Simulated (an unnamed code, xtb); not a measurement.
## Two structures of C3H4BF

Structure X is a singlet given by its coordinates and structure Y is `BC#CCF`, a singlet. Both are isolated molecules in the gas phase, relaxed with PBE-D3(BJ)/def2-SVP.

X (Å):

```
atom    x (Å)    y (Å)    z (Å)
   C  -1.3931   0.0777  -0.4694
   C  -0.9390   0.9627  -1.4616
   C  -0.9535   0.9030  -2.7469
   B  -1.5614  -0.5495  -2.1398
   F  -0.5148  -0.5369   0.3489
   H  -2.7633  -0.6253  -2.3483
   H  -0.7947  -1.4892  -2.2410
   H  -2.3637   0.2703   0.0236
   H  -0.7791   1.4724  -3.6601
```

Close contacts (Å): C1–C2 1.40, C1–B4 1.79, C1–F5 1.35, C2–C3 1.29, C2–B4 1.77, C3–B4 1.69, C1–H8 1.11, C3–H9 1.09, B4–H6 1.22, B4–H7 1.22.

Y (Å):

```tsv
atom	x (Å)	y (Å)	z (Å)
C	-1.6598	-0.7120	-1.5095
C	-1.1668	0.4066	-1.7076
C	-0.5881	1.7134	-1.9491
B	-2.2557	-2.0659	-1.2726
F	-0.5729	2.5312	-0.8307
H	-2.3228	-2.8704	-2.1820
H	-2.6733	-2.3627	-0.1703
H	-1.1614	2.2213	-2.7607
H	0.4572	1.5863	-2.3184
```

**Question.** Which of the two would you expect CCSD(T)/def2-SVP + ΔMP2/def2-TZVPP electronic energies to favour?

**Answer.** Structure Y; the calculation gives E(Y) − E(X) = −0.732 eV.

How the difference moves with the method:

```csv
level,geometry,E(Y) − E(X) (eV),departure from the last row (eV),"job, with rough time for the two"
PBE-D3(BJ)/def2-SVP,PBE-D3(BJ)/def2-SVP,−0.373,+0.359,"optimisation, 38 s"
HF/def2-SVP,PBE-D3(BJ)/def2-SVP,−1.460,−0.728,part of the CCSD(T) run
MP2/def2-SVP,PBE-D3(BJ)/def2-SVP,−0.619,+0.113,part of the CCSD(T) run
CCSD(T)/def2-SVP,PBE-D3(BJ)/def2-SVP,−0.678,+0.054,single point
CCSD(T)/def2-SVP + ΔMP2/def2-TZVPP,PBE-D3(BJ)/def2-SVP,−0.732,,"single point, 19 s"
```

None of the levels shown reverses the order. The largest departure from CCSD(T)/def2-SVP + ΔMP2/def2-TZVPP is that of HF/def2-SVP, 0.728 eV. Levels run at GFN2-xTB geometries aren't shown. The last row adds to CCSD(T) the change of the MP2 difference between the two basis sets, here −0.054 eV.

With harmonic frequencies from PBE-D3(BJ)/def2-SVP (ideal gas, rigid rotor, one conformer each, 298.15 K, 1 atm): the zero-point term adds −0.012 eV; ΔH is −0.719 and ΔG −0.786 eV.

The correlated steps freeze 5 core orbitals. Mirror images aren't counted in ΔG. Run with the unnamed code; the last row on 2 threads of Intel(R) Xeon(R) Platinum 8259CL CPU @ 2.50GHz (Skylake/Cascade Lake) on a shared host.

The machines were shared with other jobs. The unnamed code was a development build.
